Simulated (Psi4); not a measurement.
The Psi4 input:
```
memory 2 GB

molecule mol {
1 2
C    -1.427215   -0.344774   -0.062846
O    -0.108325   -0.803329    0.059793
C     0.883663    0.035305   -0.040013
O     0.961308    1.207845    0.095805
H    -1.805255   -0.416984   -1.099670
H    -2.034504   -1.081611    0.491621
H    -1.535071    0.691863    0.281012
H     1.812279   -0.572576   -0.300594
}

set {
  basis sto-3g
  reference uks
}

energy('bhhlyp')
print_variables()
```

Task: What does this run give for the total energy, number of basis functions?

Result: 
```
Item                              Value
-------------------------  ------------
total energy               -225.5746 Eh
number of basis functions            24
```

These values belong to the state on which the SCF converged, which isn't shown to be the lowest.
